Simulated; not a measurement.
Geometry optimisation, RKS B3LYP/STO-3G.

Input:

```yaml
crystal:
  periodic: [false, false, false]
  atoms:
    - { symbol: C, position_ang: [0.461, -1.7644, -1.4237] }
    - { symbol: Si, position_ang: [-0.3262, -0.3812, -0.3674] }
    - { symbol: "N", position_ang: [0.182, -0.6196, 1.3127] }
    - { symbol: Al, position_ang: [-0.7923, 0.4764, 2.4701] }
    - { symbol: Al, position_ang: [0.4097, 1.7091, -1.2092] }
    - { symbol: F, position_ang: [0.0255, 2.2183, -2.884] }
    - { symbol: Cl, position_ang: [1.5836, 3.0753, 0.125] }
    - { symbol: H, position_ang: [1.5581, -1.6489, -1.3929] }
    - { symbol: H, position_ang: [0.0772, -2.6931, -1.0276] }
    - { symbol: H, position_ang: [0.0835, -1.5775, -2.4613] }
    - { symbol: H, position_ang: [-1.7991, -0.4623, -0.4293] }
    - { symbol: H, position_ang: [1.2144, -0.2596, 1.4114] }
    - { symbol: H, position_ang: [-2.0878, 1.3873, 1.8444] }
    - { symbol: H, position_ang: [-0.6025, 0.5109, 4.0608] }
basis:
  gaussian: { orbitals: STO-3G }
hamiltonian:
  xc: b3lyp
relax:
  f_tol: 0.015
  max_steps: 40
```

Command:

```bash
$ dft run input.yaml --threads 1 --pin off --max-ram 2048MiB --backend cpu --events-out ev --progress --plain --runs-dir out
```

Where does it end, and by what steps?

It did not converge within its limit. Limits of this set-up: minimal basis. After 39 steps the energy has fallen by 1.870 eV; H13 moved furthest, 1.63 Å.

```tsv
step	energy less start (eV)	largest force component (eV/Å)	accepted
0	0.0000	4.121	yes
2	-1.6036	1.332	yes
4	-1.7826	1.001	yes
6	-1.8224	0.401	yes
8	-1.8386	0.148	yes
10	-1.8464	0.142	yes
12	-1.8518	0.301	yes
14	-1.8560	0.255	yes
16	-1.8610	0.090	yes
18	-1.8623	0.088	yes
20	-1.8636	0.064	yes
22	-1.8643	0.016	yes
24	-1.8647	0.042	yes
26	-1.8652	0.113	yes
28	-1.8659	0.034	yes
30	-1.8664	0.153	yes
32	-1.8674	0.037	yes
34	-1.8683	0.055	yes
36	-1.8687	0.039	yes
38	-1.8693	0.073	yes
39	-1.8696	0.040	yes
```

```xyz
14
Properties=species:S:1:pos:R:3
C 0.357 -1.592 -1.177
Si -0.258 0.041 -0.434
N 0.062 0.109 1.292
Al -1.028 -0.011 2.648
Al 0.621 1.814 -1.630
F 0.151 2.295 -3.110
Cl 2.178 3.006 -0.861
H 1.447 -1.696 -1.102
H -0.090 -2.452 -0.662
H 0.090 -1.672 -2.239
H -1.704 0.030 -0.568
H 1.079 0.192 1.505
H -2.490 -0.115 2.345
H -0.429 0.022 4.021
```

Run time: 4.3 min on 1 CPU thread of a shared host.
